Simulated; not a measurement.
The numbers below are computed, except where a source is named.
All-electron atom: Bh in [Rn] 5f14 6d4.5 7s2 7p0.5 (fractional occupations, a model configuration). Code: a radial shooting solver on a logarithmic mesh with Libxc functionals. Model: Dirac Kohn-Sham, BLYP, spin-unpolarised, spherical densities, finite nucleus; open shells fill j = l - 1/2 first; Fermi nuclear charge, rms radius 5.97 fm (estimated from 0.836 A^(1/3) + 0.57 fm).

Radial electron density D(r) = 4 pi r^2 rho(r):

r (bohr),D(r) (e/bohr)
0.0004693,22.99
0.0005552,28.21
0.0006567,34.42
0.0007769,41.75
0.000919,50.33
0.001087,60.24
0.001286,71.55
0.001521,84.26
0.0018,98.23
0.002129,113.2
0.002518,128.7
0.002979,144.2
0.003524,158.6
0.004168,171.0
0.004931,180.1
0.005833,185.0
0.006956,184.8
0.008228,179.9
0.009733,171.8
0.01151,163.2
0.01362,157.8
0.01611,159.1
0.01906,168.9
0.02255,185.6
0.02667,203.4
0.03155,214.0
0.03732,211.3
0.04415,196.7
0.05222,180.8
0.06178,177.7
0.07308,192.3
0.08645,211.8
0.1023,213.7
0.121,189.1
0.1431,157.1
0.1693,146.4
0.2002,159.2
0.2369,165.4
0.2802,140.8
0.3315,98.79
0.3921,70.25
0.4638,64.23
0.5487,64.64
0.6491,57.59
0.7678,44.62
0.9083,32.31
1.074,22.95
1.271,15.81
1.516,10.16
1.793,6.509
2.121,4.266
2.509,2.865
2.968,1.867
3.511,1.112
4.153,0.5817
4.912,0.2631
5.811,0.1024
6.874,0.03447
8.132,0.01016
9.619,0.002602
11.38,0.0005552

D(r) has 5 maxima, at r = 0.00632, 0.0334, 0.0952, 0.228, 0.523 bohr, and minima at 0.0144, 0.0584, 0.165, 0.456 bohr, inside which lie 2.18, 10.63, 30.34, 63.72 electrons.

Cost: the calculation behind this took 0.35 s of wall time on one thread (processor not recorded).
